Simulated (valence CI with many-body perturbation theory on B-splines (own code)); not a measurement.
## At⁷¹⁺: what each term of the Hamiltonian does

Computed by configuration interaction combined with many-body perturbation theory (CI+MBPT): four valence electrons over a frozen Dirac-Fock core [Ne], radial functions for each j: 11 s, 11 p, 9 d, 7 f, 5 g, 2 h, 1 i, with the one-electron correlation potential Σ1, the two-electron term Σ2, the three-electron term Σ3, Breit, model QED; selected CI, second order for the rest (own B-spline code, finite nucleus).

No measured spectrum was set against this ion. As an estimate, large intervals hold to a few tenths of a per cent, small ones and those within an open d or f shell to about a per cent.

Each rung adds one term. CI alone is the Dirac-Coulomb CI over the frozen core; QED comes last and gives the full result, which names the levels. Energies are above (3s^2 3p1/2^2) J=0 on the same rung, in Ry.

Levels are named by their leading jj configuration (3d3/2^4 stands for four electrons in 3d with j = 3/2), which in mixed levels can hold well under half, so a name can repeat and another be missing. Letters in brackets count levels of one name in rising energy.

```tsv
Level	CI alone
(3s^2 3p1/2 3p3/2) J=1	51.25
(3s^2 3p1/2 3p3/2) J=2	52.10
(3s 3p1/2^2 3p3/2) J=2	67.04
(3s 3p1/2^2 3p3/2) J=1	69.29
(3s^2 3p1/2 3d3/2) J=2	70.84
(3s^2 3p1/2 3d3/2) J=1	74.94
(3s^2 3p1/2 3d5/2) J=2	84.13
(3s^2 3p1/2 3d5/2) J=3	84.38
(3s 3p1/2^2 3d3/2) J=1	86.91
(3s 3p1/2^2 3d3/2) J=2	87.62
(3s 3p1/2^2 3d5/2) J=3	99.92
(3s 3p1/2^2 3d5/2) J=2	101.12
(3s^2 3p3/2^2) J=2	103.96
(3s^2 3p3/2^2) J=0	105.67
(3s 3p1/2 3p3/2^2) J=2 [a]	117.30
(3s 3p1/2 3p3/2^2) J=3	119.12
```

(1) What do these energies become with core correlation, Breit and QED?

(2) How does the ionisation energy move along the ladder, and which term matters most?

Answers

(1) (3s^2 3p1/2 3p3/2) J=1 50.71 (-0.531); (3s^2 3p1/2 3p3/2) J=2 51.50 (-0.594); (3s 3p1/2^2 3p3/2) J=2 66.39 (-0.655); (3s 3p1/2^2 3p3/2) J=1 68.63 (-0.661); (3s^2 3p1/2 3d3/2) J=2 70.00 (-0.841); (3s^2 3p1/2 3d3/2) J=1 74.12 (-0.817); (3s^2 3p1/2 3d5/2) J=2 83.11 (-1.025); (3s^2 3p1/2 3d5/2) J=3 83.27 (-1.111); (3s 3p1/2^2 3d3/2) J=1 86.06 (-0.846); (3s 3p1/2^2 3d3/2) J=2 86.73 (-0.895); (3s 3p1/2^2 3d5/2) J=3 98.76 (-1.160); (3s 3p1/2^2 3d5/2) J=2 99.99 (-1.129); (3s^2 3p3/2^2) J=2 102.87 (-1.082); (3s^2 3p3/2^2) J=0 104.65 (-1.022); (3s 3p1/2 3p3/2^2) J=2 [a] 116.15 (-1.146); (3s 3p1/2 3p3/2^2) J=3 117.85 (-1.267).

(2) CI alone 9345.8, + Σ1 9347.1, + Σ2 9347.4, + Σ3 9347.1, + Breit 9329.9, + QED 9329.1 eV. The largest step is Breit, -17.2 eV. NIST lists 9330 ± 60 eV (theoretical).

Timing: the run behind this took 3.5 min on one thread of Arm Neoverse V1. The host was shared with other jobs.
